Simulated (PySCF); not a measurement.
H₈Al₂N₂, singlet, geometry from GFN2-xTB (such geometries of metal compounds can be far from the true shape). Base run: PBE0/STO-3G run with PySCF.

Geometry (Å):
```xyz
12

Al     1.3995    -0.0543    -0.0827
Al    -1.4011     0.0530    -0.0495
N      0.0534     1.3727     0.0691
H      0.0766     2.1748    -0.5604
H      0.0797     1.7679     1.0141
H      2.2332    -0.0726     1.2251
H      2.0282    -0.0928    -1.4929
N     -0.0513    -1.3710     0.0973
H     -0.0898    -2.1854    -0.5156
H     -0.0544    -1.7476     1.0503
H     -2.2025     0.0972     1.2778
H     -2.0642     0.0639    -1.4443
```
Charge 0, spin multiplicity 1.
All else is at PySCF's defaults.

The base run was repeated with changes; each row names its change, and settings that it needs were set with it.

```json
[
 {"change": "base", "E (Eh)": "-591.69532", "HOMO (eV)": "-5.00", "HOMO-LUMO gap (eV)": "13.14", "dipole (D)": "0.58", "core-seconds (rough)": "3", "outcome": "converged"},
 {"change": "functional = tpss", "E (Eh)": "-592.10154", "HOMO (eV)": "-3.85", "HOMO-LUMO gap (eV)": "10.82", "dipole (D)": "0.58", "core-seconds (rough)": "5", "outcome": "converged"},
 {"change": "functional = wb97x", "E (Eh)": "___", "HOMO (eV)": "___", "HOMO-LUMO gap (eV)": "___", "dipole (D)": "___", "core-seconds (rough)": "6", "outcome": "converged"},
 {"change": "functional = r2scan", "E (Eh)": "___", "HOMO (eV)": "-3.91", "HOMO-LUMO gap (eV)": "___", "dipole (D)": "0.59", "core-seconds (rough)": "4", "outcome": "converged"},
 {"change": "functional = o3lyp", "E (Eh)": "-592.03272", "HOMO (eV)": "-4.26", "HOMO-LUMO gap (eV)": "11.67", "dipole (D)": "0.58", "core-seconds (rough)": "3", "outcome": "converged"},
 {"change": "functional = pbe0; dispersion = d3bjm", "E (Eh)": "-591.71406", "HOMO (eV)": "-5.00", "HOMO-LUMO gap (eV)": "13.14", "dipole (D)": "0.58", "core-seconds (rough)": "3", "outcome": "converged"},
 {"change": "functional = camb3lyp", "E (Eh)": "-591.94404", "HOMO (eV)": "-6.43", "HOMO-LUMO gap (eV)": "15.90", "dipole (D)": "0.58", "core-seconds (rough)": "5", "outcome": "converged"},
 {"change": "functional = m06l", "E (Eh)": "-592.00396", "HOMO (eV)": "-3.86", "HOMO-LUMO gap (eV)": "11.01", "dipole (D)": "0.59", "core-seconds (rough)": "4", "outcome": "converged"},
 {"change": "functional = lda,vwn", "E (Eh)": "-588.89738", "HOMO (eV)": "-3.35", "HOMO-LUMO gap (eV)": "10.28", "dipole (D)": "0.66", "core-seconds (rough)": "2", "outcome": "converged"},
 {"change": "functional = blyp; dispersion = d3bj", "E (Eh)": "___", "HOMO (eV)": "___", "HOMO-LUMO gap (eV)": "___", "dipole (D)": "0.59", "core-seconds (rough)": "3", "outcome": "converged"},
 {"change": "functional = scan", "E (Eh)": "-592.02622", "HOMO (eV)": "-3.91", "HOMO-LUMO gap (eV)": "11.09", "dipole (D)": "0.60", "core-seconds (rough)": "4", "outcome": "converged"},
 {"change": "functional = wb97m_v", "E (Eh)": "-", "HOMO (eV)": "-", "HOMO-LUMO gap (eV)": "-", "dipole (D)": "-", "core-seconds (rough)": "-", "outcome": "cut at the time limit"},
 {"change": "functional = b3lyp", "E (Eh)": "-592.05962", "HOMO (eV)": "-4.82", "HOMO-LUMO gap (eV)": "12.56", "dipole (D)": "0.58", "core-seconds (rough)": "2", "outcome": "converged"}
]
```

Question: Fill in the missing entries.

Answer: 
- functional = wb97x, E (Eh): -592.01433
- functional = wb97x, HOMO (eV): -7.49
- functional = wb97x, HOMO-LUMO gap (eV): 18.09
- functional = wb97x, dipole (D): 0.56
- functional = r2scan, E (Eh): -591.93608
- functional = r2scan, HOMO-LUMO gap (eV): 11.10
- functional = blyp; dispersion = d3bj, E (Eh): -591.93128
- functional = blyp; dispersion = d3bj, HOMO (eV): -3.48
- functional = blyp; dispersion = d3bj, HOMO-LUMO gap (eV): 10.25

Totals shift with the method and basis; they matter in differences.
